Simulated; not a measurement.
`[AlH2][SiH2][SiH2][SiH3]` + `O[SiH2][NH][GeH2][OH]` → `O[SiH2]N[SiH2][AlH2]` + `[OH][GeH2][SiH2][SiH3]`  (redistribution)

Isolated molecules relaxed with PBE0-D4/def2-TZVP; ΔE leaves out vibrations. CBS: MP2 limit from def2 TZ/QZ plus the TZ coupled-cluster correction, frozen cores. Functionals use def2-TZVPP. B3LYP here is the variant with VWN-RPA as its local correlation; programs differ in this. For Ge outer-core shells are correlated without core-valence functions, which leaves a few kJ/mol of doubt a bond. Scalar relativity is left out up to krypton. Each species was taken in one conformer, which may not be the lowest. Close contacts that the SMILES don't draw, and that count in the energies: H···Al 2.01 Å in `[AlH2][SiH2][SiH2][SiH3]`.

(1) Is it downhill or uphill in electronic energy at CCSD(T)/CBS, and by how much? (Best estimate.)

(2) What do these levels give: r2SCAN-D4, B3LYP-D4, ωB97M-V, PBE0, SCS-MP2/def2-TZVPP, CCSD(T)/def2-TZVPP? (An estimate is asked.)

Largest T1 diagnostic among the species: 0.014.

Results:

(1) Computed: Nearly level: ΔE = +0.4 kcal/mol.

(2) Computed: r2SCAN-D4 1.7, B3LYP-D4 -1.4, ωB97M-V 0.3, PBE0 0.4, SCS-MP2/def2-TZVPP -1.0, CCSD(T)/def2-TZVPP 0.9 kcal/mol.

The D4 term adds +2.9 kcal/mol with B3LYP and +1.4 kcal/mol with PBE0; it sums over pairs of atoms, weighted by their polarisabilities, and B3LYP, whose exchange is more repulsive, gets the larger term. In def2-TZVPP, CCSD(T) changes the Hartree–Fock value by +8.4 kcal/mol (the triples alone add +1.5 kcal/mol) and MP2 changes it by +8.3 kcal/mol.

Wall-clock times of runs on species here (12 to 13 atoms): PBE0-D4/def2-TZVPP single point (4 runs), 3 to 5.5 s each on 2 to 4 threads, plus one NVIDIA H100 GPU for one of the runs; PBE0-D4/def2-TZVP vibrational analysis (2 runs), 3.4 to 4 min each on 4 threads. They ran on various AMD EPYC, Arm Neoverse and Intel Xeon processors (where recorded). Some hosts and some GPUs were shared, and the program was a development build.
